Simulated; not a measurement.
Consider the atomization: `FCc1ccccc1` → 7 C• + F• + 7 H•.

Calculated with an electronic-structure code (gas phase, PBE0-D4/def2-TZVP geometries, no zero-point term in ΔE). CCSD(T)/CBS is the MP2 limit (def2-TZVPP, def2-QZVPP) plus CCSD(T) − MP2 in def2-TZVPP, frozen cores. This one scheme is used for every species, atoms too. DFT in def2-TZVPP. Open shells (•) are unrestricted, without spin–orbit coupling. Spin–orbit coupling would lower the free atoms: a little for C, F. One conformer a species, not always the lowest.

```
     species  CAM-B3LYP-D4 energy (Eh)
`FCc1ccccc1`                -370.77387
          C•                 -37.83702
          F•                 -99.74685
          H•                  -0.49881
```

(1) Work out ΔE.

Largest T1 diagnostic among the species: 0.010.

Answers

(1) ΔE = 7 × (-37.83702) + 7 × (-0.49881) + (-99.74685) − (-370.77387) = 2.67621 Eh = +1679.3 kcal/mol. CCSD(T)/CBS gives +1666.0 kcal/mol.

From PBE to PBE0 (25 % exact exchange), in def2-TZVPP and without D4, ΔE moves by −32.9 kcal/mol: exact exchange takes away binding that semilocal exchange gives to molecules. In def2-TZVPP, CCSD(T) changes the Hartree–Fock value by +390.2 kcal/mol (the triples alone add +30.5 kcal/mol) and MP2 changes it by +437.9 kcal/mol; breaking electron pairs costs correlation energy, which Hartree–Fock lacks. The D4 term adds +14.4 kcal/mol with B3LYP and +7.6 kcal/mol with PBE0; it sums over pairs of atoms, weighted by their polarisabilities, and B3LYP, whose exchange is more repulsive, gets the larger term.

B3LYP here is the variant with VWN-RPA as its local correlation; programs differ in this.

For atomizations the MP2-based limit and the directly extrapolated one differ by several kJ/mol either way, and by 10 to 25 for some Ge, Se and Sn compounds, so smaller differences from it don't rank the levels.

Wall times of runs on species here (15 atoms): PBE0-D4/def2-TZVPP single point, 12 s on 4 threads; CCSD(T)/def2-TZVPP single point, 14 s on one NVIDIA H100 GPU, with 2 threads; CAM-B3LYP-D4/def2-TZVPP single point, 16 s on 4 threads; PBE0-D4/def2-TZVP relaxation, 52 s on 4 threads; MP2/def2-QZVPP single point, 2.1 min on 4 threads; PBE0-D4/def2-TZVP vibrational analysis, 10 min on 4 threads. They ran on AMD EPYC 7R13 or Arm Neoverse V1. The hosts and some GPUs were shared with other jobs. The program was a development build.
